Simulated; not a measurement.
The numbers below are computed, except where a source is named.
Cf3+, configuration [Rn] 5f9 (the NIST ground configuration).

Code: a radial shooting solver on a logarithmic mesh with Libxc functionals. Model: Dirac Kohn-Sham, PBE, spin-unpolarised, spherical densities, point nucleus; open shells are shared between the two j in proportion to 2j + 1.

Energy parts (eV):
| part | energy |
|---|---|
| total | -900902.28 |
| kinetic | 1150898.88 |
| electron-nucleus | -2367140.56 |
| Hartree | 330003.95 |
| exchange-correlation | -14664.55 |

Orbitals (lengths in bohr, moments of r in powers of bohr; <r^-3> diverges for s and p1/2; r(max) is where P^2 peaks; r(90%) holds 90 % of the orbital's charge):
\begin{tabular}{lrrrrrrr}
orbital & occ. & eigenvalue (eV) & <1/r> & r(max) & r(90%) & <r^-3> & small-component weight \\ \hline
1s1/2 & 2 & -135483.3 & 139.0 & 0.007182 & 0.0231 & - & 1.49e-01 \\
2s1/2 & 2 & -25950.98 & 35.63 & 0.04389 & 0.0813 & - & 3.55e-02 \\
2p1/2 & 2 & -25060.52 & 35.45 & 0.03074 & 0.0700 & - & 3.56e-02 \\
2p3/2 & 4 & -19787.22 & 24.53 & 0.04050 & 0.0848 & 44560 & 2.92e-02 \\
3s1/2 & 2 & -6701.585 & 12.84 & 0.1244 & 0.197 & - & 1.23e-02 \\
3p1/2 & 2 & -6299.429 & 12.71 & 0.1147 & 0.190 & - & 1.22e-02 \\
3p3/2 & 4 & -5064.050 & 9.808 & 0.1340 & 0.217 & 11370 & 1.03e-02 \\
3d3/2 & 4 & -4448.893 & 9.712 & 0.1025 & 0.193 & 2036 & 1.02e-02 \\
3d5/2 & 6 & -4208.324 & 9.171 & 0.1075 & 0.201 & 1506 & 9.79e-03 \\
4s1/2 & 2 & -1790.089 & 5.502 & 0.2760 & 0.413 & - & 4.56e-03 \\
4p1/2 & 2 & -1606.063 & 5.380 & 0.2716 & 0.414 & - & 4.45e-03 \\
4p3/2 & 4 & -1273.806 & 4.387 & 0.3081 & 0.467 & 3107 & 3.73e-03 \\
4d3/2 & 4 & -987.7911 & 4.213 & 0.2949 & 0.471 & 529.6 & 3.52e-03 \\
4d5/2 & 6 & -928.2672 & 4.022 & 0.3050 & 0.486 & 380.3 & 3.35e-03 \\
4f5/2 & 6 & -551.4948 & 3.778 & 0.2557 & 0.482 & 97.58 & 3.01e-03 \\
4f7/2 & 8 & -535.1815 & 3.706 & 0.2600 & 0.489 & 90.51 & 2.94e-03 \\
5s1/2 & 2 & -430.2650 & 2.485 & 0.5642 & 0.831 & - & 1.56e-03 \\
5p1/2 & 2 & -355.6221 & 2.369 & 0.5771 & 0.865 & - & 1.45e-03 \\
5p3/2 & 4 & -271.1494 & 1.991 & 0.6503 & 0.979 & 785.8 & 1.19e-03 \\
5d3/2 & 4 & -163.0039 & 1.773 & 0.6912 & 1.10 & 114.1 & 9.76e-04 \\
5d5/2 & 6 & -150.4379 & 1.698 & 0.7143 & 1.14 & 80.47 & 9.17e-04 \\
5f5/2 & 3.85714 & -33.5381 & 1.194 & 0.8574 & 1.76 & 10.95 & 4.87e-04 \\
5f7/2 & 5.14286 & -31.7994 & 1.161 & 0.8748 & 1.82 & 9.862 & 4.64e-04 \\
6s1/2 & 2 & -84.3238 & 1.045 & 1.183 & 1.83 & - & 3.85e-04 \\
6p1/2 & 2 & -61.9821 & 0.9308 & 1.281 & 2.05 & - & 3.11e-04 \\
6p3/2 & 4 & -48.1008 & 0.7737 & 1.483 & 2.40 & 122.1 & 2.27e-04 \\
\end{tabular}

The highest occupied level is 5f7/2 at -31.799 eV. The density falls to 0.001 e/bohr^3 at r = 3.39 bohr. Summed over all electrons, <r^2> = 49.26 bohr^2, which gives a Langevin (diamagnetic) susceptibility term of -39 x 10^-6 cm^3/mol.

Timing: the calculation behind this took 0.21 s of wall time on one thread (processor not recorded).
